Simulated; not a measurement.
Results of a calculation; reference values are marked as such.
The plutonium ion Pu3+, configuration [Rn] 5f5. Code: a radial shooting solver on a logarithmic mesh with Libxc functionals. Model: scalar-relativistic Kohn-Sham, SCAN, spin-unpolarised, spherical densities, finite nucleus; meta-GGA in the generalised Kohn-Sham scheme; Fermi nuclear charge, rms radius 5.8948 fm.

Normalised radial functions P(r) = r R(r), r in bohr:

```
   r/bohr * 6s, o 5f (the largest magnitude, 0.979, reaches the edge; | marks zero, & curves that meet)
 0.001287                             o *
 0.001716                             o  *
 0.002308                             o  *
 0.003103                             o  *
 0.004138                             o   *
 0.005564                             o   *
 0.007421                             o  *
 0.009977                             o *
  0.01341                             o*
  0.01789                           * o
  0.02405                         *   o
  0.03208                        *    o
  0.04313                        *    |o
  0.05799                            *|o
  0.07734                             |  o *
    0.104                             |    o  *
   0.1387                             |   *    o
   0.1865                       *     |           o
   0.2507                  *          |            o
   0.3344                           * |       o
   0.4496                          o  |            *
   0.5996              o              |            *
   0.8061     o                 *     |
    1.084   o*                        |
    1.446  *     o                    |
    1.944             * o             |
    2.592                      o*     |
    3.485                          o *|
    4.686                            o*
```

6s: eigenvalue -75.752 eV, 5 radial nodes at r = 0.0148, 0.0611, 0.157, 0.346, 0.747 bohr, <r> = 1.40 bohr, 90 % of the charge inside 1.99 bohr. 5f: eigenvalue -28.159 eV, 1 radial node at r = 0.418 bohr, <r> = 1.29 bohr, 90 % of the charge inside 2.06 bohr.

The calculation behind this took 0.15 s of wall time on one thread (processor not recorded).
